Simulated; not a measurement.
All-electron atom: Es II in [Hg] 5f11.5 6p5.5 7s1 (fractional occupations, a model configuration). All-electron calculation, scalar-relativistic Kohn-Sham, revPBE, spin-polarised, spherical densities, finite nucleus; open shells are filled with parallel spins first (spin-orbit coupling, left out, can overturn this in heavy ions); Fermi nuclear charge, rms radius 5.85 fm (estimated from 0.836 A^(1/3) + 0.57 fm). Program: a radial shooting solver on a logarithmic mesh with Libxc functionals.

Normalised radial functions P(r) = r R(r), r in bohr:

```
   r/bohr * 6s down (the largest magnitude, 1.02, reaches the edge; | marks zero)
 0.002498                             |  *
 0.003413                             |   *
   0.0047                             |   *
 0.006472                             |  *
 0.008913                             | *
  0.01218                             |*
  0.01677                           * |
  0.02309                         *   |
   0.0318                       *     |
  0.04344                         *   |
  0.05983                             |*
  0.08239                             |      *
   0.1135                             |      *
    0.155                           * |
   0.2135                  *          |
    0.294                         *   |
   0.4048                             |            *
   0.5531                             |           *
   0.7616                    *        |
    1.049  *                          |
    1.444     *                       |
    1.973                 *           |
    2.718                          *  |
    3.742                             *
    5.154                             *
    7.041                             *
    9.696                             *
```

6s down: eigenvalue -63.276 eV, 5 radial nodes at r = 0.0134, 0.0561, 0.145, 0.316, 0.675 bohr, <r> = 1.28 bohr, 90 % of the charge inside 1.83 bohr.

Cost: the run behind this took 0.41 s on one thread (processor not recorded).
